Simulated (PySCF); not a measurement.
Computed with PySCF 2.14.0, delta-SCF UKS SCAN, pcX-2 on the ionised atom, pcseg-1 elsewhere, spin-free X2C. Geometries: PBE0-D3(BJ)/def2-SVP; isolated species, one conformer each. Values against the vacuum level.

Problem. Rank by computed C 1s binding energy, lowest first.
A. C6 in `[CH3:1][CH2:2][CH2:3][C@@H:4]([CH3:5])[CH2:6][S@@:7]([CH3:8])=[O:9]`
B. C5 in `[F:1][C:2]([F:3])([Cl:4])[C:5]([Cl:6])([Cl:7])[Cl:8]`
C. C3 in `[CH3:1][CH2:2][C:3](=[O:4])[Cl:5]`
D. C4 in `[CH3:1][CH+:2][c:3]1[cH:4][cH:5][cH:6][cH:7][cH:8]1`

Solution. A (290.79 eV), C (295.07 eV), D (295.47 eV), B (296.09 eV).

The highest is bonded to 3 Cl and C, the lowest to S, C and 2 H; the range is 5.30 eV.

Timing: 4 timed runs behind this (inputs of 8 to 25 atoms) took 26 s to 3.4 min of wall time each, on one thread of Arm Neoverse V1 (where recorded). Some hosts were shared with other jobs, which can slow a run.
